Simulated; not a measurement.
Reactions of FH₄OPSi, SMILES `F[SiH2]OP`.

Computed with an electronic-structure code on PBE0-D4/def2-TZVP structures; ΔE is electronic, products minus reactants. CCSD(T)/CBS adds triple-zeta CCSD(T) − MP2 to the extrapolated MP2 energy (def2 sets, frozen cores). This one scheme is used for every species, atoms too. Functionals use def2-TZVPP. Open shells (•) are unrestricted, without spin–orbit coupling. Spin–orbit coupling would lower the free atoms: a little for F, O, Si. def2 core potentials past Kr. For Ge, Sb outer-core shells are correlated without core-valence functions, so the limit isn't a true one: a few kJ/mol of doubt a bond, and 10 to 20 or more in all where bonds break to atoms. Scalar relativity is left out up to krypton. Each species was taken in one conformer, which may not be the lowest.

| reaction | CCSD(T)/CBS(def2) (kJ/mol) |
| --- | --- |
| `F[SiH2]OP` + `CC([SiH3])=C=N` → `C[SiH2]OP` + `N=C=C(F)[SiH3]` | 243 |
| `F[SiH2]OP` → F• + 4 H• + O• + P• + Si• | 2732 |
| `F[SiH2]OP` + NH₃ → `N[SiH2]OP` + H–F | 83 |
| `F[SiH2]OP` + H₂ → `[SiH3]OP` + H–F | ? |
| `F[SiH2]OP` + CH₃NH₂ → `CNP` + `O[SiH2]F` | ? |
| `F[SiH2]OP` + `[OH][GeH2][F]` → `[SiH3]OP` + `[OH][GeH]([F])[F]` | 80 |
| `F[SiH2]OP` + `[SiH3][O][ZnH]` → `[SiH3]OP` + `F[SiH2][O][ZnH]` | -9 |
| `F[SiH2]OP` + `[OH][SbH2]` → `P[O][SbH2]` + `O[SiH2]F` | -6 |
| `F[SiH2]OP` + `B[SiH2]COC` → `COC[SiH2]P` + `BO[SiH2]F` | ? |
| `F[SiH2]OP` + `N=CF` → `F/C=N/P` + `O[SiH2]F` | 14 |

Problem. Fill in the missing values. (Best estimate.)

Solution. The calculation gave: `F[SiH2]OP` + H₂ → `[SiH3]OP` + H–F: +134.0 kJ/mol; `F[SiH2]OP` + CH₃NH₂ → `CNP` + `O[SiH2]F`: +7.8 kJ/mol; `F[SiH2]OP` + `B[SiH2]COC` → `COC[SiH2]P` + `BO[SiH2]F`: -194.7 kJ/mol.

Largest T1 diagnostic: 0.016, for `[SiH3][O][ZnH]`.

Wall times of runs on species here (2 to 14 atoms): PBE0-D4/def2-TZVPP single point (23 runs), 0.05 to 4.4 s each; PBE0-D4/def2-TZVP vibrational analysis (20 runs), 0.15 s to 3.1 min each. They ran on 2 to 4 threads of various AMD EPYC, Arm Neoverse and Intel Xeon processors (where recorded). Some hosts were shared with other jobs. The program was a development build.
